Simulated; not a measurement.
All-electron atom: Lr2+ in [Hg] 5f14 6p5.5 7s1 6d0.5 (fractional occupations, a model configuration). Method: non-relativistic Kohn-Sham, OLYP, spin-polarised, spherical densities, point nucleus; open shells are filled with parallel spins first (spin-orbit coupling, left out, can overturn this in heavy ions); relativity is left out, which matters for an element this heavy; computed with a radial shooting solver on a logarithmic mesh with Libxc functionals.

Local quantities along the radius. ELF = 1/(1 + alpha^2) is the electron localisation function; alpha = (tau - tau_W)/tau_unif compares the Pauli kinetic energy density with that of the uniform gas (summed over spins); r v_xc is r times the local exchange-correlation potential of spin up (hartree bohr); 4 pi r^2 rho is in e/bohr; s = |grad rho|/(2 (3 pi^2)^(1/3) rho^(4/3)) is the reduced gradient.

r (bohr)    ELF    alpha   r v_xc  4 pi r^2 rho       s
0.001072  0.999  0.02775  -0.1050         9.172  0.3872
0.001477  0.999  0.03105  -0.1381         16.01  0.3979
0.002034  0.999  0.03625  -0.1807         27.07  0.4130
0.002801  0.998  0.04489  -0.2341         43.85  0.4344
0.003827  0.996  0.05977  -0.2967         66.34  0.4640
0.00527   0.992  0.08931  -0.3694         93.80  0.5070
0.007257  0.977   0.1539  -0.4442         119.4  0.5663
0.009994  0.911   0.3131  -0.5073         133.6  0.6377
0.01365   0.673   0.6974  -0.5384         131.5  0.6763
0.0188    0.368    1.310  -0.5572         125.6  0.5551
0.02589   0.405    1.212  -0.6791         142.3  0.3116
0.03566   0.655   0.7250  -0.8382         181.3  0.2803
0.04871   0.665   0.7091  -0.9556         194.4  0.3886
0.06709   0.419    1.178  -0.9950         172.8  0.3770
0.09239   0.508   0.9838   -1.151         184.0  0.2195
0.1272    0.651   0.7328   -1.306         188.7  0.3364
0.1738    0.368    1.309   -1.284         142.0  0.3408
0.2394    0.597   0.8224   -1.489         150.1  0.1899
0.3296    0.652   0.7302   -1.542         114.1  0.4748
0.4539    0.246    1.752   -1.276         55.45  0.3543
0.6202    0.682   0.6826   -1.532         59.54  0.2431
0.854     0.545   0.9135   -1.475         38.09  0.5129
1.176     0.388    1.256   -1.280         17.90  0.5551
1.62      0.542   0.9186   -1.190         8.696  0.7536
2.213     0.301    1.523  -0.8353         2.722   1.319
3.047     0.212    1.925  -0.7033        0.7859   1.391
4.196     0.745   0.5849  -0.4917        0.2867   2.162
5.779     0.839   0.4383  -0.4599       0.04760   5.368
7.895     0.444    1.120  -0.3457      0.002325   20.55

On this mesh the ELF has minima near r = 0.022, 0.079, 0.17, 0.45, 1.2, 2.6 bohr, which separate the shells, and maxima near 0.042 (0.70), 0.13 (0.65), 0.28 (0.71), 0.62 (0.68), 1.6 (0.54), 4.9 (0.84).

Self-consistent cycle (total energy in hartree, residual of the potential): 1: -33565.18246, 9e+00; 2: -33572.44831, 4e+00; 3: -33573.94306, 1e+00; 4: -33573.93114, 6e-01; 5: -33573.97570, 1e-01; 6: -33573.97841, 6e-02; 7: -33573.97904, 2e-02; 8: -33573.97911, 2e-03; 9: -33573.97912, 3e-04; 10: -33573.97912, 3e-06; 11: -33573.97912, 3e-06; 12: -33573.97912, 9e-06; 13: -33573.97912, 3e-08; 14: -33573.97912, 2e-08.

Timing: the calculation behind this took 0.41 s of wall time on one thread (processor not recorded).
